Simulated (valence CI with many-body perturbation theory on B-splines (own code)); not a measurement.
Hyperfine factors and g values of Cn107+

Computed by relativistic CI+MBPT: three valence electrons over a frozen Dirac-Fock core [He], radial functions for each j: 11 s, 11 p, 9 d, 7 f, 5 g, 2 h, 1 i, with the one-electron correlation potential Σ1, the two-electron term Σ2, the three-electron term Σ3, Breit, model QED; selected CI, second order for the rest (own B-spline code, finite nucleus).

The last digits are not significant, and no measured levels were compared; by estimate large intervals hold to a few tenths of a per cent, small ones and those within an open d or f shell to about a per cent. The start configuration was taken from a lighter ion of the sequence.

A/g_I is the dipole constant over the nuclear g factor μ/I (μ in nuclear magnetons, uniformly magnetised nucleus), B/Q the quadrupole constant per barn. Both hold the static response of the core; the bare values leave it out. Large factors of s and p1/2 electrons are usually good to 5 to 10 %; those of open d and f shells near neutrality can be off by tens of per cent, and small factors of p3/2, d and f electrons come from cancelling terms and can be off by a factor of two or in sign, in half-filled shells by more. B is blank for J = 1/2, where it vanishes, and for nearly pure S terms. Energies count from the lowest level.

Levels are named by their leading jj configuration (3d3/2^4 stands for four electrons in 3d with j = 3/2), which in mixed levels can hold well under half, so a name can repeat and another be missing. Letters in brackets count levels of one name in rising energy.

| Level | E (eV) | g | A/g_I (MHz) | A/g_I bare | B/Q (MHz/b) | B/Q bare |
| --- | --- | --- | --- | --- | --- | --- |
| (2s^2 2p1/2) J=1/2 | 0 | 0.523 | 1.09e+08 | 1.09e+08 |  |  |
| (2s 2p1/2^2) J=1/2 | 504 | 1.880 | 2.61e+08 | 2.59e+08 |  |  |
| (2s^2 2p3/2) J=3/2 | 11445 | 1.246 | 3420000 | 3480000 | 7590000 | 7590000 |
| (2s 2p1/2 2p3/2) J=3/2 [a] | 11758 | 1.559 | 5.34e+07 | 5.29e+07 | 5830000 | 5840000 |
| (2s 2p1/2 2p3/2) J=5/2 | 11792 | 1.228 | 7.65e+07 | 7.60e+07 | 7190000 | 7200000 |
| (2s 2p1/2 2p3/2) J=3/2 [b] | 11946 | 0.919 | 2060000 | 2430000 | 3520000 | 3520000 |
| (2s 2p1/2 2p3/2) J=1/2 | 11952 | 1.274 | -1.19e+08 | -1.17e+08 |  |  |
| (2p1/2^2 2p3/2) J=3/2 | 12452 | 1.249 | 3230000 | 3390000 | 7450000 | 7460000 |
| (2s 2p3/2^2) J=5/2 | 23239 | 1.367 | 5.55e+07 | 5.51e+07 | 372000 | 372000 |
| (2s 2p3/2^2) J=1/2 | 23446 | 1.856 | 2.64e+08 | 2.62e+08 |  |  |
| (2s 2p3/2^2) J=3/2 | 23449 | 1.122 | -4.88e+07 | -4.81e+07 | -303000 | -303000 |
| (2p1/2 2p3/2^2) J=3/2 | 23791 | 1.391 | -1.82e+07 | -1.79e+07 | 151000 | 152000 |
| (2p1/2 2p3/2^2) J=5/2 | 23801 | 1.101 | 2.47e+07 | 2.48e+07 | -12700 | -12700 |
| (2p1/2 2p3/2^2) J=1/2 | 23920 | 0.523 | 1.10e+08 | 1.10e+08 |  |  |
| (2s^2 3s) J=1/2 | 31031 | 1.943 | 7.77e+07 | 7.71e+07 |  |  |
| (2s^2 3p1/2) J=1/2 | 31178 | 0.620 | 3.43e+07 | 3.43e+07 |  |  |
| (2s 2p1/2 3s) J=1/2 [a] | 31325 | 2.336 | 1.63e+08 | 1.61e+08 |  |  |
| (2s 2p1/2 3s) J=3/2 | 31354 | 1.446 | 1.50e+08 | 1.49e+08 | -252000 | -253000 |
| (2s 2p1/2 3s) J=1/2 [b] | 31437 | 0.544 | 1.37e+08 | 1.36e+08 |  |  |
| (2s 2p1/2 3p1/2) J=1/2 [a] | 31439 | 0.182 | 1510000 | 2120000 |  |  |
| (2s 2p1/2 3p1/2) J=3/2 | 31465 | 1.001 | 1.36e+08 | 1.35e+08 | -241000 | -242000 |
| (2s 2p1/2 3p1/2) J=1/2 [b] | 31593 | 1.820 | 2.68e+08 | 2.66e+08 |  |  |
| (2p1/2^2 3s) J=1/2 | 31914 | 1.946 | 7.68e+07 | 7.61e+07 |  |  |
| (2p1/2^2 3p1/2) J=1/2 | 32011 | 0.607 | 3.48e+07 | 3.48e+07 |  |  |
| (2s^2 3p3/2) J=3/2 | 34562 | 1.295 | 1100000 | 1130000 | 2580000 | 2580000 |
| (2s^2 3d3/2) J=3/2 | 34651 | 0.762 | 720000 | 721000 | 512000 | 513000 |
| (2s 2p1/2 3p3/2) J=3/2 [a] | 34854 | 1.389 | 1.28e+07 | 1.27e+07 | 2520000 | 2530000 |
| (2s 2p1/2 3p3/2) J=5/2 | 34885 | 1.256 | 7.55e+07 | 7.49e+07 | 2320000 | 2320000 |
| (2s 2p1/2 3p3/2) J=3/2 [b] | 34899 | 1.173 | 3.89e+07 | 3.87e+07 | 743000 | 743000 |
| (2s 2p1/2 3p3/2) J=1/2 | 34905 | 1.359 | -1.23e+08 | -1.22e+08 |  |  |
| (2s 2p1/2 3d3/2) J=3/2 [a] | 34929 | 0.589 | -1.62e+07 | -1.59e+07 | 486000 | 487000 |
| (2s 2p1/2 3d3/2) J=5/2 | 34961 | 0.937 | 7.53e+07 | 7.47e+07 | 270000 | 271000 |
| (2s 2p1/2 3d3/2) J=3/2 [b] | 34981 | 1.052 | 6.71e+07 | 6.64e+07 | 297000 | 298000 |
| (2s 2p1/2 3d3/2) J=1/2 | 34988 | 0.468 | -1.24e+08 | -1.23e+08 |  |  |
| (2s^2 3d5/2) J=5/2 | 35347 | 1.164 | 249000 | 248000 | 479000 | 481000 |
| (2p3/2^3) J=3/2 | 35362 | 1.243 | 3280000 | 3440000 | -7650000 | -7660000 |
| (2p1/2^2 3p3/2) J=3/2 | 35416 | 1.293 | 767000 | 814000 | 2530000 | 2540000 |
| (2p1/2^2 3d3/2) J=3/2 | 35485 | 0.760 | 602000 | 601000 | 485000 | 487000 |
| (2s 2p1/2 3d5/2) J=5/2 [a] | 35627 | 1.281 | 1.49e+07 | 1.47e+07 | 469000 | 470000 |
| (2s 2p1/2 3d5/2) J=7/2 | 35659 | 1.174 | 5.37e+07 | 5.33e+07 | 218000 | 219000 |

The run behind this needed 3.2 min on one thread of Intel Xeon Platinum 8259CL (Skylake/Cascade Lake). The host was shared with other jobs.
